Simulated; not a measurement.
Reactions of CH₇SbSi, SMILES `[CH3][SbH][SiH3]`.

Isolated molecules relaxed with PBE0-D4/def2-TZVP; ΔE leaves out vibrations. CCSD(T)/CBS is the MP2 limit (def2-TZVPP, def2-QZVPP) plus CCSD(T) − MP2 in def2-TZVPP, frozen cores. This one scheme is used for every species. Functionals use def2-TZVPP. B3LYP here is the variant with VWN-RPA as its local correlation; programs differ in this. No spin–orbit coupling; open shells (•) take unrestricted orbitals. Elements past krypton have def2 core potentials. For Sb, Sn outer-core shells are correlated without core-valence functions, which leaves a few kJ/mol of doubt a bond. One conformer a species, not always the lowest.

```csv
reaction,B3LYP-D4 (kJ/mol),PBE0-D4 (kJ/mol)
`[CH3][SbH][SiH3]` + BH₃ → `[BH2][SbH][SiH3]` + CH₄,-54,-63
`[CH3][SbH][SiH3]` + `OCO` → `OCO[SiH3]` + `[CH3][SbH2]`,-42,-28
`[CH3][SbH][SiH3]` + `CCS` → `CCS[SiH3]` + `[CH3][SbH2]`,-20,-17
`[CH3][SbH][SiH3]` + `C[N](C)[AlH2]` → `CC[N](C)[AlH2]` + `[SiH3][SbH2]`,15,11
`[CH3][SbH][SiH3]` + `BN` → `BN[SiH3]` + `[CH3][SbH2]`,-2,8
`[CH3][SbH][SiH3]` + `[CH3]`• → `[CH3][Sb][SiH3]`• + CH₄,-176,-178
`[CH3][SbH][SiH3]` + `N[SiH3]` → `[SiH3]N[SiH3]` + `[CH3][SbH2]`,-21,-11
`[CH3][SbH][SiH3]` + `C=C[SiH2]O` → `C=C[SiH2]O[SiH3]` + `[CH3][SbH2]`,-75,-58
`[CH3][SbH][SiH3]` + CH₃OH → `[CH3][SbH][CH2]O` + SiH₄,63,71
`[CH3][SbH][SiH3]` + `[F][Sn]([F])([F])[SH]` → `C[S][Sn]([F])([F])[F]` + `[SiH3][SbH2]`,22,21
```

Give the CCSD(T)/CBS values in the same order. (Estimate.)

The program gave: -55, -38, -19, 16, -2, -174, -19, -70, 63, 28 kJ/mol.

Largest T1 diagnostic: 0.015, for `[BH2][SbH][SiH3]`.

Wall-clock times of runs on species here (4 to 15 atoms): PBE0-D4/def2-TZVPP single point (25 runs), 0.25 to 7.5 s each; PBE0-D4/def2-TZVP vibrational analysis (23 runs), 1.7 s to 6.6 min each. They ran on 2 to 4 threads of various AMD EPYC, Arm Neoverse and Intel Xeon processors (where recorded). Some hosts were shared, and the program was a development build.
